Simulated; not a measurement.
Reactions of AlBH$_{5}$NO, SMILES `B[O][AlH][NH2]`.

Gas-phase electronic energies from the program, PBE0-D4/def2-TZVP geometries. CCSD(T)/CBS adds triple-zeta CCSD(T) − MP2 to the extrapolated MP2 energy (def2 sets, frozen cores). This one scheme is used for every species. Functionals use def2-TZVPP. For Ga, Ge, Se outer-core shells are correlated without core-valence functions, which leaves a few kJ/mol of doubt a bond. Scalar relativity is left out up to krypton. Each species was taken in one conformer, which may not be the lowest.

```tsv
reaction	CCSD(T)/CBS(def2) (eV)
`B[O][AlH][NH2]` + `COCO` → `BOCO` + `C[O][AlH][NH2]`	0.23
`B[O][AlH][NH2]` + `O[SiH3]` → `[NH2][AlH][SiH2]O` + `BO`	1.52
`B[O][AlH][NH2]` + `CO[SiH](C)F` → `B[O][AlH][CH3]` + `CO[SiH](N)F`	0.32
`B[O][AlH][NH2]` + `[SiH3][GaH][SH]` → `B[S][GaH][SiH3]` + `[NH2][AlH][OH]`	?
`B[O][AlH][NH2]` + `F[SiH2]N([SiH3])[SiH3]` → `[NH2][AlH][N]([SiH3])[SiH3]` + `BO[SiH2]F`	?
`B[O][AlH][NH2]` + `CBO` → `BBO` + `C[O][AlH][NH2]`	2.93
`B[O][AlH][NH2]` + `O=CO[SiH3]` → `[NH2][AlH][C](=O)O[SiH3]` + `BO`	?
`B[O][AlH][NH2]` + `C1=C[SiH2]O1` → `BC1=C[SiH2]O1` + `[NH2][AlH][OH]`	1.24
`B[O][AlH][NH2]` + `O[SiH2][GeH2][F]` → `BO[SiH2][GeH2][F]` + `[NH2][AlH][OH]`	0.08
`B[O][AlH][NH2]` + `[SiH3]CC=[Se]` → `[NH2][AlH][CH2]C=[Se]` + `BO[SiH3]`	0.39
```

**Question.** Fill in the missing values. (Estimate.)

**Answer.** The calculation gave: `B[O][AlH][NH2]` + `[SiH3][GaH][SH]` → `B[S][GaH][SiH3]` + `[NH2][AlH][OH]`: +0.60 eV; `B[O][AlH][NH2]` + `F[SiH2]N([SiH3])[SiH3]` → `[NH2][AlH][N]([SiH3])[SiH3]` + `BO[SiH2]F`: +0.11 eV; `B[O][AlH][NH2]` + `O=CO[SiH3]` → `[NH2][AlH][C](=O)O[SiH3]` + `BO`: +1.40 eV.

Largest T1 diagnostic: 0.017, for `[NH2][AlH][CH2]C=[Se]`.

Wall-clock times of runs on species here (5 to 14 atoms): PBE0-D4/def2-TZVPP single point (27 runs), 0.65 to 8 s each on 2 to 4 threads; PBE0-D4/def2-TZVP vibrational analysis (20 runs), 13 s to 6.6 min each on 2 to 4 threads, plus one NVIDIA H100 GPU for one of the runs. They ran on various AMD EPYC, Arm Neoverse and Intel Xeon processors (where recorded). Some hosts and some GPUs were shared, so the times are rough. The program was a development build.
